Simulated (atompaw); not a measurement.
promethium PAW (atompaw): all-electron and pseudo phase curves

* Element: promethium (Pm)
* Generator: atompaw 4.2.0.5
* Type: PAW
* Functional: LDA (PW92)
* Relativity: scalar-relativistic
* Frozen core: [Kr] 4d10
* Valence charge: 15
* Reference configuration: 4f5 5s2 5p6 5d0 6s1.75 6p0 (charge +0.25)
* Partial waves: 5s (bound): rc 1.95 bohr; 6s (bound): rc 2.55 bohr; 5p (bound): rc 2.30 bohr; 6p (bound, empty): rc 3.00 bohr; 5d (bound, empty): rc 3.00 bohr; 5d channel at 2 Ry: rc 3.00 bohr; 4f (bound): rc 1.70 bohr; 4f channel at 2.7 Ry: rc 1.70 bohr
* Local potential: troulliermartins scheme with l = 4 at 0.5 Ry, radius 2.80 bohr
* Core correction: smooth core density matched at 1.95 bohr
* Augmentation charge: besselshape compensation charge, radius 2.90 bohr; PAW radius 3.00 bohr; waves and projectors: custom polynom vanderbiltortho

The phase is arctan(r·u′/u) with u = r·R(r), unwrapped; energies in Ry, scanned from -5 to 5 Ry. A pole is an energy at which the radial function vanishes at the test radius. The pseudo phase is shifted by a multiple of π to meet the all-electron one at the reference energy, and phase errors are pseudo minus all-electron; the curves can meet again beyond the range given. Levels narrower than the energy grid can be missing from the lists of poles.

```json
{"channel": "s", "radius (bohr)": "3.02", "reference energy (Ry)": "-0.36", "poles, all-electron": "-3.13, 2.42", "poles, pseudo": "-3.13, 2.34", "unbroken range about the reference energy with phases within 0.05 rad": "below 3.7", "phase error 1 Ry above the reference energy (rad)": "-0.002"}
{"channel": "p", "radius (bohr)": "3.02", "reference energy (Ry)": "-0.16", "poles, all-electron": "-1.60, 3.65", "poles, pseudo": "-1.60, 2.88", "unbroken range about the reference energy with phases within 0.05 rad": "below 0.8", "phase error 1 Ry above the reference energy (rad)": "-0.052"}
{"channel": "d", "radius (bohr)": "3.02", "reference energy (Ry)": "-0.24", "poles, all-electron": "0.57", "poles, pseudo": "0.57", "unbroken range about the reference energy with phases within 0.05 rad": "the whole range", "phase error 1 Ry above the reference energy (rad)": "+0.000"}
{"channel": "f", "radius (bohr)": "3.02", "reference energy (Ry)": "-0.28", "poles, all-electron": "-0.23, 3.20", "poles, pseudo": "-0.23, 3.21", "unbroken range about the reference energy with phases within 0.05 rad": "below 4.8", "phase error 1 Ry above the reference energy (rad)": "+0.009"}
```

Phases in the d channel:

```json
{"E (Ry)": "-5.00", "all-electron": "1.417", "pseudo": "1.417"}
{"E (Ry)": "-4.52", "all-electron": "1.408", "pseudo": "1.409"}
{"E (Ry)": "-4.04", "all-electron": "1.398", "pseudo": "1.398"}
{"E (Ry)": "-3.56", "all-electron": "1.385", "pseudo": "1.385"}
{"E (Ry)": "-3.08", "all-electron": "1.369", "pseudo": "1.369"}
{"E (Ry)": "-2.60", "all-electron": "1.347", "pseudo": "1.347"}
{"E (Ry)": "-2.12", "all-electron": "1.316", "pseudo": "1.316"}
{"E (Ry)": "-1.64", "all-electron": "1.267", "pseudo": "1.267"}
{"E (Ry)": "-1.16", "all-electron": "1.171", "pseudo": "1.171"}
{"E (Ry)": "-0.68", "all-electron": "0.878", "pseudo": "0.878"}
{"E (Ry)": "-0.20", "all-electron": "-0.726", "pseudo": "-0.726"}
{"E (Ry)": "0.28", "all-electron": "-1.453", "pseudo": "-1.453"}
{"E (Ry)": "0.76", "all-electron": "-1.624", "pseudo": "-1.624"}
{"E (Ry)": "1.24", "all-electron": "-1.729", "pseudo": "-1.729"}
{"E (Ry)": "1.72", "all-electron": "-1.845", "pseudo": "-1.845"}
{"E (Ry)": "2.20", "all-electron": "-2.060", "pseudo": "-2.060"}
{"E (Ry)": "2.68", "all-electron": "-2.761", "pseudo": "-2.759"}
{"E (Ry)": "3.16", "all-electron": "-4.008", "pseudo": "-4.003"}
{"E (Ry)": "3.64", "all-electron": "-4.399", "pseudo": "-4.396"}
{"E (Ry)": "4.12", "all-electron": "-4.539", "pseudo": "-4.537"}
{"E (Ry)": "4.60", "all-electron": "-4.612", "pseudo": "-4.610"}
```

Run time: the atompaw run behind this took 13 s (wall time) on one thread (processor not recorded).
